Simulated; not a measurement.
Species: Np IV. Configuration: [Rn] 5f3 7d1 (not the ground configuration).

Calculated with a radial shooting solver on a logarithmic mesh with Libxc functionals: scalar-relativistic Kohn-Sham, BLYP, spin-polarised, spherical densities, finite nucleus; open shells are filled with parallel spins first (spin-orbit coupling, left out, can overturn this in heavy ions); Fermi nuclear charge, rms radius 5.7436 fm.

Energy parts (Ry):
total: -57495.0647
kinetic: 67832.6039
electron-nucleus: -145508.1842
Hartree: 21142.7248
exchange-correlation: -962.2092

Orbitals (lengths in bohr, moments of r in powers of bohr):
orbital  occ.  eigenvalue (Ry)      <r>       <r^4>
1s down     1        -8751.285  0.01344   1.850e-07
1s up       1        -8751.285  0.01344   1.850e-07
2s up       1        -1645.335  0.05640  0.00002520
2s down     1        -1645.334  0.05640  0.00002520
2p up       3        -1363.269  0.05269  0.00002316
2p down     3        -1363.268  0.05269  0.00002316
3s up       1        -418.8330   0.1455   0.0008881
3s down     1        -418.8095   0.1455   0.0008880
3p up       3        -340.6979   0.1500    0.001067
3p down     3        -340.6734   0.1500    0.001066
3d up       5        -273.7720   0.1365   0.0008246
3d down     5        -273.7527   0.1365   0.0008245
4s up       1        -109.2842   0.3148     0.01785
4s down     1        -109.2683   0.3148     0.01785
4p up       3        -83.75419   0.3394     0.02490
4p down     3        -83.74084   0.3394     0.02490
4d up       5        -58.37087   0.3520     0.03121
4d down     5        -58.35623   0.3520     0.03119
4f up       7        -31.61216   0.3473     0.03538
4f down     7        -31.58905   0.3473     0.03530
5s up       1        -26.37885   0.6530      0.3175
5s down     1        -26.29948   0.6521      0.3157
5p up       3        -18.43467   0.7351      0.5233
5p down     3        -18.33031   0.7338      0.5199
5d up       5        -10.14096   0.8592       1.053
5d down     5        -10.01222   0.8576       1.048
6s up       1         -5.98554    1.408       6.876
6s down     1         -5.85564    1.415       7.039
6p up       3         -3.96951    1.693       14.71
6p down     3         -3.86946    1.710       15.46
5f up       3         -2.64952    1.273       6.907
5f down     0         -2.51658    1.289       7.550
7d up       1         -0.94440    5.104        1115

The highest occupied level is 7d up at -12.849 eV. The configuration is held as typed, so some empty levels lie below it. The spin density at the nucleus is -10.88 e/bohr^3 (1s 0.00, 2s -1.08, 3s -7.52, 4s 7.44, 5s -32.65, 6s 22.94). The density falls to 0.001 e/bohr^3 at r = 4.96 bohr. Spin moment in Bohr magnetons: 4.

Time and hardware: the run behind this took 0.48 s on one thread (processor not recorded).
